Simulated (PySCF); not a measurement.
C₂H₆BF₃O, neutral, multiplicity 1.

```xyz
13

B     -0.8664     0.0263     0.0000
F     -0.8314     1.3931     0.0000
F     -1.2845    -0.5542     1.1586
F     -1.2845    -0.5542    -1.1586
C      1.5185    -0.0077     1.2054
O      0.8309    -0.3821     0.0000
C      1.5185    -0.0077    -1.2054
H      1.6402     1.0947     1.2558
H      0.8872    -0.3578     2.0394
H      2.5062    -0.5091     1.2285
H      2.5062    -0.5091    -1.2285
H      1.6402     1.0947    -1.2558
H      0.8872    -0.3578    -2.0394
```

The structure is a stationary point at PBE-D3(BJ)/def2-SVP. The isomer is the one that the SMILES or the coordinates give; other isomers of the formula were not compared.

These are HF/pcSseg-1 (PySCF) values and carry that method's errors. Non-relativistic, no solvent.

Computed absolute GIAO shielding of each atom: isotropic value and principal components (ppm):
```tsv
atom	σ(iso)	σ11	σ22	σ33	span
B1	113.7	102.4	118.0	120.7	18.3
F2	368.3	318.0	369.7	417.3	99.2
F3	364.5	310.4	368.4	414.7	104.4
F4	364.5	310.4	368.4	414.7	104.4
C5	132.9	105.7	107.1	185.9	80.2
O6	321.2	294.6	302.9	366.0	71.4
C7	132.9	105.7	107.1	185.9	80.2
H8	28.2	24.4	26.1	34.0	9.6
H9	27.2	22.0	26.7	32.9	10.8
H10	28.3	24.2	25.7	34.8	10.6
H11	28.3	24.2	25.7	34.8	10.6
H12	28.2	24.4	26.1	34.0	9.6
H13	27.2	22.0	26.7	32.9	10.8
```
